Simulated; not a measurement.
Results of a calculation; reference values are marked as such.
Li2+, configuration 1s1. Code: a radial shooting solver on a logarithmic mesh with Libxc functionals. Model: scalar-relativistic Kohn-Sham, TASK exchange with Perdew-Wang LDA correlation, spin-unpolarised, spherical densities, finite nucleus; meta-GGA in the generalised Kohn-Sham scheme; Fermi nuclear charge, rms radius 2.444 fm; without spin polarisation the odd electron is poorly described.

Radial electron density D(r) = 4 pi r^2 rho(r):

```
   r/bohr * D(r) (the largest magnitude, 1.58, reaches the edge; | marks zero)
  0.03889 |   *
  0.04179 |    *
  0.04527 |     *
  0.04865 |     *
   0.0527 |      *
  0.05664 |       *
  0.06135 |        *
  0.06593 |          *
  0.07142 |           *
  0.07676 |             *
  0.08315 |              *
  0.08936 |                *
   0.0968 |                  *
    0.104 |                    *
   0.1127 |                      *
   0.1211 |                         *
   0.1312 |                           *
    0.141 |                              *
   0.1527 |                                 *
   0.1641 |                                    *
   0.1778 |                                       *
   0.1911 |                                         *
    0.207 |                                            *
   0.2224 |                                              *
    0.241 |                                                 *
    0.259 |                                                   *
   0.2805 |                                                    *
   0.3015 |                                                     *
   0.3266 |                                                      *
   0.3509 |                                                      *
   0.3802 |                                                     *
   0.4086 |                                                    *
   0.4426 |                                                  *
   0.4756 |                                               *
   0.5152 |                                            *
   0.5537 |                                        *
   0.5998 |                                    *
   0.6446 |                                *
   0.6983 |                           *
   0.7504 |                       *
   0.8129 |                   *
   0.8736 |               *
   0.9464 |           *
    1.017 |        *
    1.102 |      *
    1.184 |    *
    1.283 |  *
    1.378 | *
    1.493 |*
    1.605 |*
    1.738 *
    1.868 *
    2.024 *
```

D(r) has 1 maximum, at r = 0.337 bohr.

The run behind this took 0.02 s (wall time) on one thread (processor not recorded).
